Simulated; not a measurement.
Initial-state core-level shifts of neutral uranium when its valence configuration changes from [Rn] 5f3 6d1 7s2. All-electron calculation, scalar-relativistic Kohn-Sham, LDA (Slater exchange, Perdew-Wang correlation), spin-unpolarised, spherical densities, finite nucleus; Fermi nuclear charge, rms radius 5.8571 fm. Program: a radial shooting solver on a logarithmic mesh with Libxc functionals. Shifts are changes of the shell-averaged eigenvalues in eV (positive: less bound); the change of the density at the nucleus, which sets a Mossbauer isomer shift, is in e/bohr^3, on a base of 6.736e+06.

| valence | 1s | 2p | 4s | 6s | density at nucleus |
|---|---|---|---|---|---|
| 5f3 6d0.5 7s2 7p0.5 | -1.195 | -1.212 | -1.199 | -1.233 | +22.9 |
| 5f3 6d2 7s1 | +0.757 | +0.797 | +0.777 | +0.841 | -158.4 |
| 5f1 6d3 7s2 | -8.949 | -9.420 | -10.051 | -5.671 | +238.9 |
| 5f3 6d1.5 7s1.5 | +0.405 | +0.426 | +0.416 | +0.446 | -81.8 |
| 5f3 6d1.5 7s1 7p0.5 | -0.290 | -0.262 | -0.272 | -0.254 | -148.6 |
| 5f3 6d1 7p2 | -2.684 | -2.659 | -2.658 | -2.688 | -296.8 |
| 5f3.5 6d1.5 7s1 | +2.492 | +2.617 | +2.722 | +2.037 | -197.8 |
| 5f3 6d0.5 7s0.5 7p2 | -3.211 | -3.212 | -3.196 | -3.243 | -206.3 |
| 5f3 7s2 7p1 | -2.436 | -2.473 | -2.444 | -2.501 | +48.1 |

Timing: 10 timed runs behind this took 0.17 to 0.27 s of wall time each (median 0.2 s), on one thread of Intel Xeon Platinum 8488C. The hosts were shared with other jobs, which can slow a run.
